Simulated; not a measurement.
The same isomerisation along the group Cl, Br, I.

Program: an electronic-structure code. Geometries: PBE0-D4/def2-TZVP. ΔE: electronic, gas phase. CCSD(T)/CBS is the MP2 limit (def2-TZVPP, def2-QZVPP) plus CCSD(T) − MP2 in def2-TZVPP, frozen cores. DFT in def2-TZVPP. def2 core potentials past Kr. For Br, I outer-core shells are correlated without core-valence functions, which leaves a few kJ/mol of doubt a bond. Scalar relativity is left out up to krypton. One conformer a species, not always the lowest.

| reaction | HF/CBS(def2) (kJ/mol) | MP2/CBS(def2) (kJ/mol) | ωB97X-V (kJ/mol) |
| --- | --- | --- | --- |
| `ClC1BC1` → `C=CBCl` | -241 | -217 | -204 |
| `BrC1BC1` → `C=CBBr` | -222 | -197 | -184 |
| `IC1BC1` → `C=CBI` | -198 | -162 | -157 |

Problem. Give the CCSD(T)/CBS values in the same order. (Estimate.)

Solution. Computed: -223, -203, -170 kJ/mol.

Largest T1 diagnostic: 0.012, for `C=CBCl`.

Wall times of runs on species here: PBE0-D4/def2-TZVP vibrational analysis (6 runs), 54 s to 2.4 min each. They ran on 2 threads of various Arm Neoverse and Intel Xeon processors (where recorded). Some shared hosts; development build.
